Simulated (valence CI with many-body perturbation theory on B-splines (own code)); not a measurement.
# Forbidden lines of Mt⁷⁶⁺

Computed by configuration interaction combined with many-body perturbation theory (CI+MBPT): five valence electrons over a frozen Dirac-Fock core [Ar] 3d10, radial functions for each j: 9 s, 9 p, 8 d, 6 f, 3 g, 1 h, with the one-electron correlation potential Σ1, the two-electron term Σ2, the three-electron term Σ3, Breit, model QED; selected CI, second order for the rest (own B-spline code, finite nucleus).

No measured spectrum was set against this ion. As an estimate, large intervals hold to a few tenths of a per cent, small ones and those within an open d or f shell to about a per cent. Among the levels kept, up to 600 cm⁻¹ of a level comes from second order outside the variational space, and about a tenth of that is noise between levels of different J, which matters for small intervals.

Lines 1 to 18 of 18 in falling wavelength, among levels below 12821 × 10³ cm⁻¹, chosen from the decays that carry over 1 % of a level's rate. Wavelengths and rates use the calculated energies. Electric multipoles are in the length gauge, E1 and E2 with the static RPA response of the core. Weak lines are less certain than strong ones. Lines between different terms over intervals too small for the method are left out, as are lines whose strength nearly cancels. The highest levels of a list are the least certain.

Levels are named by their leading jj configuration (3d3/2^4 stands for four electrons in 3d with j = 3/2), which in mixed levels can hold well under half, so a name can repeat and another be missing. Letters in brackets count levels of one name in rising energy.

| λ vac (Å) | Upper | Lower | Type | A (s⁻¹) | Branch % |
| --- | --- | --- | --- | --- | --- |
| 83.23 | (4s^2 4p1/2 4p3/2 4d5/2) J=9/2 | (4s^2 4p1/2 4p3/2 4d3/2) J=7/2 | M1 | 1.89e+07 | 1.6 |
| 15.89 | (4s^2 4p1/2 4p3/2 4d5/2) J=7/2 [a] | (4s^2 4p1/2^2 4d5/2) J=5/2 | M1 | 2.40e+09 | 37.0 |
| 15.89 | (4s^2 4p1/2 4p3/2 4d5/2) J=7/2 [a] | (4s^2 4p1/2^2 4d5/2) J=5/2 | E2 | 7.95e+07 | 1.2 |
| 15.69 | (4s^2 4p1/2 4p3/2 4d5/2) J=9/2 | (4s^2 4p1/2^2 4d5/2) J=5/2 | E2 | 5.79e+08 | 49.3 |
| 15.61 | (4s^2 4p1/2 4p3/2 4d3/2) J=5/2 [a] | (4s^2 4p1/2^2 4d3/2) J=3/2 | M1 | 1.30e+09 | 2.4 |
| 15.57 | (4s^2 4p1/2 4p3/2 4d3/2) J=1/2 [a] | (4s^2 4p1/2^2 4d3/2) J=3/2 | M1 | 2.63e+09 | 4.9 |
| 15.56 | (4s^2 4p1/2 4p3/2^2) J=3/2 | (4s^2 4p1/2^2 4p3/2) J=3/2 | M1 | 4.15e+09 | 92.8 |
| 15.56 | (4s^2 4p1/2 4p3/2^2) J=3/2 | (4s^2 4p1/2^2 4p3/2) J=3/2 | E2 | 3.15e+08 | 7.0 |
| 15.43 | (4s^2 4p1/2 4p3/2 4d3/2) J=7/2 | (4s^2 4p1/2^2 4d3/2) J=3/2 | E2 | 6.59e+08 | 4.2 |
| 15.39 | (4s^2 4p1/2 4p3/2^2) J=5/2 | (4s^2 4p1/2^2 4p3/2) J=3/2 | E2 | 1.24e+09 | 3.3 |
| 15.39 | (4s^2 4p1/2 4p3/2^2) J=5/2 | (4s^2 4p1/2^2 4p3/2) J=3/2 | M1 | 6.90e+08 | 1.8 |
| 15.17 | (4s^2 4p1/2 4p3/2^2) J=1/2 | (4s^2 4p1/2^2 4p3/2) J=3/2 | M1 | 2.18e+09 | 71.6 |
| 15.17 | (4s^2 4p1/2 4p3/2^2) J=1/2 | (4s^2 4p1/2^2 4p3/2) J=3/2 | E2 | 8.56e+08 | 28.1 |
| 9.653 | (4s 4p1/2^2 4p3/2 4d3/2) J=5/2 [a] | (4s^2 4p1/2^2 4p3/2) J=3/2 | E2 | 3.56e+09 | 1.6 |
| 9.633 | (4s 4p1/2^2 4d3/2^2) J=3/2 | (4s^2 4p1/2^2 4d3/2) J=3/2 | E2 | 3.29e+09 | 1.3 |
| 9.581 | (4s 4p1/2^2 4p3/2 4d3/2) J=7/2 | (4s^2 4p1/2^2 4p3/2) J=3/2 | E2 | 6.55e+09 | 3.0 |
| 9.561 | (4s 4p1/2^2 4d3/2^2) J=5/2 | (4s^2 4p1/2^2 4d3/2) J=3/2 | E2 | 1.26e+10 | 4.3 |
| 7.880 | (4s^2 4p1/2 4p3/2 4f5/2) J=1/2 | (4s^2 4p1/2^2 4p3/2) J=3/2 | E2 | 2.33e+10 | 1.6 |

Timing: the run behind this needed 6.3 min on one thread of Intel Xeon Platinum 8375C (Ice Lake). The host was shared with other jobs, which can slow a run.
